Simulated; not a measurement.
Geometry (Å), basis def2-TZVPD:
```xyz
2

Ga     0.00000     0.00000    -0.42840
F      0.00000     0.00000     1.47560
```

Output of a run of the program:

```
WARN dft: RAYON_NUM_THREADS=1 ignored (pool sized by the plan → 1); use --threads N
Functional definition: wB97X
integrals: 0.03 GiB planned
607 factors; their error is unknown
integrals: 0.07 GiB planned
149 factors; integrals over basis functions are off by at most 6.0e-5 eV
mean field: 0.31 GiB planned
mean field evaluation 1: about -55094.4944 eV, gradient 4.6e1 eV
mean field evaluation 2: about -55088.0619 eV, gradient 8.5e1 eV
mean field evaluation 4: about -55098.0101 eV, gradient 2.2e0 eV
mean field evaluation 8: about -55098.1195 eV, gradient 2.4e-2 eV
mean field -55098.11949141 eV, -2024.8185444625 hartree, gradient 2.3e-5 eV, S^2 0.000000; 0 other end points of the search recorded, 0 dependent functions left out
reference -55098.11946085 eV, -2024.8185433397 hartree; 20, 20 occupied and 74, 74 virtual orbitals, 607 factors
Total energy: -55098.11946085 eV, -2024.8185433397 hartree
```

Problem. Write an input that produces this run.

Solution. Several could match; the one computed here: 
Input:
```yaml
crystal:
  periodic: [false, false, false]
  atoms:
    - {symbol: Ga, position_ang: [-0.00000000, -0.00000000, -0.42839908]}
    - {symbol: F, position_ang: [0.00000000, 0.00000000, 1.47559683]}
basis:
  gaussian:
    orbitals: def2-TZVPD
hamiltonian:
  xc: {name: wB97X}
```
